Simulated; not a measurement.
The gradient vanishes at this geometry of [Zr(OH)3]+.

```xyz
7

Zr    -0.0003    -0.0007     0.0008
O      1.7751    -0.2426    -0.5574
H      2.6834    -0.3663    -0.8431
O     -0.6058    -0.8085     1.5831
H     -0.9182    -1.2206     2.3921
O     -1.1697     1.0500    -1.0240
H     -1.7643     1.5886    -1.5516
```
Charge +1, spin multiplicity 1.

Task: Minimum or saddle, according to PBE0/def2-TZVP with def2 ECPs, unrestricted?

Result: First-order saddle, 96i cm⁻¹. Vibrational wavenumbers (cm⁻¹): 96i, 166, 166, 208, 364, 364 (the lowest ones). The lowest imaginary mode moves mainly H5, H3, H7. Stepping along it and relaxing lowers the energy by 2.11 kcal/mol: the bonds are kept, in a shape that is pyramidal, angles summing to 337° (that point against this one: sorted bond angles differing by up to 12°), and the point group is then C3v (minimum). At this point <S²> = 0.00. Spin–orbit coupling is left out, which matters for heavy atoms.
